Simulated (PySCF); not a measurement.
Input for PySCF:
```python
from pyscf import gto, scf, mcscf, mp
import numpy

mol = gto.Mole()
mol.atom = '''
    B     0.195178    0.644767    0.770453
    C    -0.506902   -0.424480   -0.195482
    C    -1.773816    0.053283   -0.821772
    C    -1.946845    0.251839   -2.115720
    H    -0.726948   -1.317743    0.401051
    H     0.187624   -0.740225   -0.979383
    H    -2.581181    0.258518   -0.130571
    H    -0.532704   -0.093118   -3.399873
    H    -2.876149    0.614546   -2.520842
    H    -0.322944    1.650418    1.081109
    O     1.401597    0.468041    1.297539
    C     2.220795   -0.655945    1.077963
    H     2.539820   -0.702271    0.033537
    H     3.099049   -0.558475    1.717694
    H     1.693880   -1.581309    1.324037
'''
mol.basis = 'sto-3g'
mol.charge = 0
mol.spin = 0
mol.verbose = 4
mol.build()

mf = scf.RHF(mol)
mf.kernel()
mc = mcscf.CASSCF(mf, 3, 4)
mc.fix_spin_(ss=0.0)
noons, natorbs = mcscf.addons.make_natural_orbitals(mp.MP2(mf).run())
mc.kernel(natorbs)
occ = numpy.linalg.eigvalsh(mc.fcisolver.make_rdm1(mc.ci, mc.ncas, mc.nelecas))[::-1]
ss = mc.fcisolver.spin_square(mc.ci, mc.ncas, mc.nelecas)[0]
print('natural occupations', occ.round(4), ' <S^2>', round(ss, 4))
```

Problem. In this molecule, CH2=CH-CH2-BH-OCH3, the C4-H8 bond is stretched to 1.8 times its normal length. What does this run give for the natural occupations of the active orbitals, number of basis functions, SCF-reference dipole moment, SCF-reference HOMO-LUMO gap, SCF-reference Mulliken (on the basis functions themselves) charges in atom order?

Solution. 
The natural occupations of the active orbitals comes out as 2.00, 1.74, 0.26. The number of basis functions is 39 and the SCF-reference dipole moment is 1.57 D. The SCF-reference HOMO-LUMO gap is 13.92 eV. The SCF-reference Mulliken (on the basis functions themselves) charges in atom order is B1 0.38, C2 -0.23, C3 -0.07, C4 -0.06, H5 0.05, H6 0.06, H7 0.06, H8 -0.04, H9 0.07, H10 -0.08, O11 -0.31, C12 -0.05, H13 0.07, H14 0.08, H15 0.07.
